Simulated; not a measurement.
Results of a calculation; reference values are marked as such.
Effect of the nuclear size on the berkelium ion Bk2+, [Rn] 5f9. Code: a radial shooting solver on a logarithmic mesh with Libxc functionals. Model: Dirac Kohn-Sham, PBE, spin-unpolarised, spherical densities, finite nucleus; open shells are shared between the two j in proportion to 2j + 1; Fermi nuclear charge, rms radius 5.82 fm. The rms radius is varied about that value; shifts are against it.

| rms radius (fm) | total energy shift (eV) | density at nucleus (e/bohr^3) | 1s1/2 shift (meV) | 2s1/2 shift (meV) | 5p1/2 shift (meV) | 6s1/2 shift (meV) | 6p1/2 shift (meV) | 5f7/2 shift (meV) | 7s1/2 (empty) shift (meV) |
|---|---|---|---|---|---|---|---|---|---|
| 5.1116 | -134 | 1.027e+07 | -51100 | -9110 | -12.8 | -31.8 | -2.17 | 1.93 | -4.43 |
| 5.5245 | -56.3 | 9.769e+06 | -21400 | -3820 | -5.37 | -13.3 | -0.910 | 0.808 | -1.86 |
| 5.8153 | 0 | 9.453e+06 | 0.000 | 0.000 | 0.000 | 0.000 | 0.000 | 0.000 | 0.000 |
| 6.3038 | 96.8 | 8.975e+06 | 36900 | 6560 | 9.28 | 22.9 | 1.57 | -1.39 | 3.19 |
| 6.7283 | 183 | 8.605e+06 | 69800 | 12400 | 17.6 | 43.3 | 2.98 | -2.63 | 6.03 |

Slopes of the eigenvalues against <r^2> in GHz/fm^2, as finite differences over the two radii next to the reference (eigenvalue slopes, not the field-shift constants of lines): 1s1/2 1530000, 2s1/2 272000, 5p1/2 384, 6s1/2 950, 6p1/2 65.1, 5f7/2 -57.7, 7s1/2 (empty) 132.

Timing: 5 timed runs behind this took 0.17 to 0.19 s of wall time each (median 0.18 s), on one thread (processor not recorded).
